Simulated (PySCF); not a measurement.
# Ce(III) with different ligands

Computed with PySCF 2.14.0, PBE0, def2-SVP on the ligands, density fitting, scalar-relativistic core potentials, no spin-orbit coupling, vacuum. The metal has lcecp-1-SVP with ECP47. Each complex is relaxed within the symmetry of a template of the same shape. Distances are means of the shortest metal–ligand contacts, charges and spins Mulliken's; removal energies are rigid, with the ligand's formal charge and no counterpoise, so too large; for an anion taken off a cation in vacuum most of it is the attraction of opposite charges, and multiply charged cations can part far more cheaply with an electron moved from ligand to metal. lcecp potentials hold a fixed number of 4f electrons in the core, out of states, spins and gaps.

```json
{"complex": "Ce(OH)3", "point group": "C3v", "M–first ligand (Å)": "2.148", "charge on M (e)": "1.17", "dipole (D)": "1.49", "removal of one first-named ligand (eV)": "10.65", "strongest infrared band, degenerate modes summed (cm⁻¹)": "360", "unstable modes (below −25 cm⁻¹)": "0"}
{"complex": "Ce(NH2)3", "point group": "nearly C3v", "M–first ligand (Å)": "2.280", "charge on M (e)": "0.99", "dipole (D)": "0.53", "removal of one first-named ligand (eV)": "10.11", "strongest infrared band, degenerate modes summed (cm⁻¹)": "–", "unstable modes (below −25 cm⁻¹)": "not given"}
{"complex": "Ce(CN)3", "point group": "D3h", "M–first ligand (Å)": "2.461", "charge on M (e)": "1.49", "dipole (D)": "0.00", "removal of one first-named ligand (eV)": "8.46", "strongest infrared band, degenerate modes summed (cm⁻¹)": "–", "unstable modes (below −25 cm⁻¹)": "1 (soft)"}
{"complex": "Ce(SH)3", "point group": "C3", "M–first ligand (Å)": "2.692", "charge on M (e)": "0.90", "dipole (D)": "0.64", "removal of one first-named ligand (eV)": "8.73", "strongest infrared band, degenerate modes summed (cm⁻¹)": "309", "unstable modes (below −25 cm⁻¹)": "0"}
```

(1) A further member has point group C3h, M–first ligand (Å) 2.371, charge on M (e) 0.89, dipole (D) 0.00, removal of one first-named ligand (eV) 7.95, strongest infrared band, degenerate modes summed (cm⁻¹) 2248, unstable modes (below −25 cm⁻¹) 0 (lowest -21 cm⁻¹, within noise). Which complex is it?

Members with unstable modes aren't minima as they stand: saddle points kept by symmetry or, where the modes are soft, flat surfaces and noise. Moved off a saddle point of the template and relaxed again: Ce(NH2)3, Ce(SH)3. One start shape was tried for each, so a minimum needn't be the lowest isomer.

Answers

(1) Ce(BH4)3. Other answers can fit too; this one was computed.

Cost: 20 timed runs behind this (inputs of 7 to 16 atoms) took 0.6 s to 4.5 min of wall time each (median 22 s), on 2 to 4 threads of Arm Neoverse V1 or Intel Xeon 6975P-C (Granite Rapids). The hosts were shared with other jobs.
